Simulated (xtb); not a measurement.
C5H9O3, charge -1, singlet, geometry from GFN2-xTB (a state made from the parent by changing its charge); GFN2-xTB with ALPB(ch2cl2) in xtb 6.7.1.

The xtb input:
```
$ xtb mol.xyz --gfn 2 --chrg -1 --alpb ch2cl2 --json

# file mol.xyz
17

C      2.76428167     0.02032316     0.86952861
C      1.61935046    -0.12416121    -0.12695538
O      1.74840559    -0.69107871    -1.19529565
O      0.53081980     0.45026855     0.33963106
C     -0.73141036     0.25234398    -0.30773061
C     -1.46598556     1.57603375    -0.39246745
C     -1.62289177    -0.78122846     0.52706274
O     -2.82637619    -0.90020259     0.05958777
H      3.71423001    -0.00073276     0.34211685
H      2.65562580     0.94510300     1.42887293
H      2.72735988    -0.81634912     1.56509304
H     -0.56533635    -0.16719652    -1.30447630
H     -1.41389722     2.08334797     0.56928856
H     -1.06289584     2.22800338    -1.16842192
H     -2.50371578     1.32524240    -0.60645914
H     -0.99847619    -1.73438772     0.52675964
H     -1.55575428    -0.39479586     1.59921369
```

The log (banner, timings and long lists left out):

```
   ID    Z sym.   atoms
    1    6 C      1, 2, 5-7
    2    8 O      3, 4, 8
    3    1 H      9-17

           -------------------------------------------------
          |                Calculation Setup                |
           -------------------------------------------------

           -------------------------------------------------
          |                 G F N 2 - x T B                 |
           -------------------------------------------------

      * Solvation model:               ALPB
        Solvent                        ch2cl2
        Parameter file                 internal GFN2-xTB/ALPB
        Dielectric constant                8.9300E+00
        Reference state                gsolv [1 M gas/solution]
        Free energy shift                  4.1487E-03 Eh       2.6033E+00 kcal/mol
        Temperature                        2.9815E+02 K
        Density                            1.3300E+00 kg/L
        Solvent mass                       8.4930E+01 g/mol
        Interaction kernel             P16
        Born radius scaling (c1)           1.5691E+00
        Born radii integrator          GBOBC
        Born offset                        0.0000E+00 a0       0.0000E+00 AA
        H-bond correction              false
        Ion screening                  false
        Surface tension                    1.0000E-05 Eh       1.5569E+01 dyn/cm
        Grid points                               230 per atom

          ...................................................
          :                      SETUP                      :
          :.................................................:
          :  # basis functions                  41          :
          :  # atomic orbitals                  41          :
          :  # shells                           25          :
          :  # electrons                        48          :
          :  max. iterations                   250          :
          :  Hamiltonian                  GFN2-xTB          :
          :  restarted?                      false          :
          :  GBSA solvation                   true          :
          :  PC potential                    false          :
          :  electronic temp.          300.0000000     K    :
          :  accuracy                    1.0000000          :
          :  -> integral cutoff          0.2500000E+02      :
          :  -> integral neglect         0.1000000E-07      :
          :  -> SCF convergence          0.1000000E-05 Eh   :
          :  -> wf. convergence          0.1000000E-03 e    :
          :  Broyden damping             0.4000000          :
          :  net charge                         -1          :
          :  unpaired electrons                  0          :
          ...................................................

 iter      E             dE          RMSdq      gap      omega  full diag
   1    -27.9068471 -0.279068E+02  0.488E+00    5.45       0.0  T
   2    -28.0205770 -0.113730E+00  0.236E+00    2.89       1.0  T
   3    -28.0269902 -0.641326E-02  0.127E+00    2.36       1.0  T
   4    -28.0287598 -0.176962E-02  0.392E-01    1.57       1.0  T
   5    -28.0295095 -0.749663E-03  0.139E-01    1.91       1.0  T
   6    -28.0295855 -0.759642E-04  0.437E-02    1.91       1.0  T
   7    -28.0295864 -0.963034E-06  0.153E-02    1.91       1.6  T
   8    -28.0295869 -0.466147E-06  0.365E-03    1.91       6.7  T
   9    -28.0295870 -0.611648E-07  0.183E-03    1.91      13.3  T
  10    -28.0295870 -0.377836E-08  0.373E-04    1.91      64.9  T
  11    -28.0295870 -0.733891E-09  0.145E-04    1.91     167.7  T

   *** convergence criteria satisfied after 11 iterations ***

         :::::::::::::::::::::::::::::::::::::::::::::::::::::
         ::                     SUMMARY                     ::
         :::::::::::::::::::::::::::::::::::::::::::::::::::::
         :: total energy             -27.776309300968 Eh    ::
         :: total w/o Gsasa/hb       -27.766473108802 Eh    ::
[...]
        35                          0.2180766               5.9342
       ...                                ...                  ...
        41                          0.6448146              17.5463
      -------------------------------------------------------------
                  HL-Gap            0.0700726 Eh            1.9068 eV
             Fermi-level           -0.2459581 Eh           -6.6929 eV

     #   Z          covCN         q      C6AA      α(0)
     1   6 C        3.752    -0.142    23.293     6.883
     2   6 C        2.705     0.357    20.933     7.489
     3   8 O        0.856    -0.484    23.442     6.491
     4   8 O        1.705    -0.274    18.539     5.813
     5   6 C        3.732     0.091    19.165     6.249
     6   6 C        3.752    -0.098    22.437     6.755
     7   6 C        3.651     0.179    18.023     6.097
     8   8 O        0.855    -0.784    31.104     7.477
     9   1 H        0.925     0.073     2.049     2.239
    10   1 H        0.925     0.071     2.070     2.250
    11   1 H        0.925     0.073     2.056     2.242
    12   1 H        0.924     0.014     2.820     2.626
    13   1 H        0.925     0.040     2.444     2.445
    14   1 H        0.924     0.029     2.599     2.521
    15   1 H        0.925     0.060     2.196     2.317
    16   1 H        0.915    -0.110     5.930     3.809
    17   1 H        0.914    -0.097     5.453     3.652

 Mol. C6AA /au·bohr⁶  :       2781.317547
 Mol. C8AA /au·bohr⁸  :      58312.720829
 Mol. α(0) /au        :         77.356143

Wiberg/Mayer (AO) data.
largest (>0.10) Wiberg bond orders for each atom

 ---------------------------------------------------------------------------
     #   Z sym  total        # sym  WBO       # sym  WBO       # sym  WBO
 ---------------------------------------------------------------------------
     1   6 C    3.991 --     9 H    0.981    10 H    0.980     2 C    0.972
                            11 H    0.962
     2   6 C    3.913 --     3 O    1.669     4 O    1.186     1 C    0.972
     3   8 O    1.970 --     2 C    1.669     4 O    0.175
     4   8 O    2.337 --     2 C    1.186     5 C    0.908     3 O    0.175
     5   6 C    3.889 --     6 C    1.010    12 H    0.968     4 O    0.908
                             7 C    0.879
     6   6 C    3.995 --     5 C    1.010    14 H    0.987    13 H    0.986
                            15 H    0.976
     7   6 C    3.981 --     8 O    1.215    17 H    0.924    16 H    0.922
                             5 C    0.879
     8   8 O    1.448 --     7 C    1.215
     9   1 H    0.994 --     1 C    0.981
    10   1 H    0.994 --     1 C    0.980
    11   1 H    0.993 --     1 C    0.962
    12   1 H    1.000 --     5 C    0.968
    13   1 H    0.998 --     6 C    0.986
    14   1 H    0.999 --     6 C    0.987
    15   1 H    0.996 --     6 C    0.976
    16   1 H    0.988 --     7 C    0.922
    17   1 H    0.991 --     7 C    0.924
 ---------------------------------------------------------------------------

Topologies differ in total number of bonds
Writing topology from bond orders to xtbtopo.mol

molecular dipole:
                 x           y           z       tot (Debye)
 q only:        3.536       2.006       0.638
   full:        3.839       2.018       0.804      11.213
molecular quadrupole (traceless):
                xx          xy          yy          xz          yz          zz
 q only:      -16.808      -9.301       7.806       8.412      -1.741       9.001
  q+dip:      -21.692      -9.746      10.109       7.728      -2.648      11.582
   full:      -21.187      -9.563      10.223       8.041      -3.093      10.964

           -------------------------------------------------
          | TOTAL ENERGY              -27.776309300968 Eh   |
          | GRADIENT NORM               0.023459921886 Eh/α |
          | HOMO-LUMO GAP               1.906773337708 eV   |
           -------------------------------------------------

normal termination of xtb
```
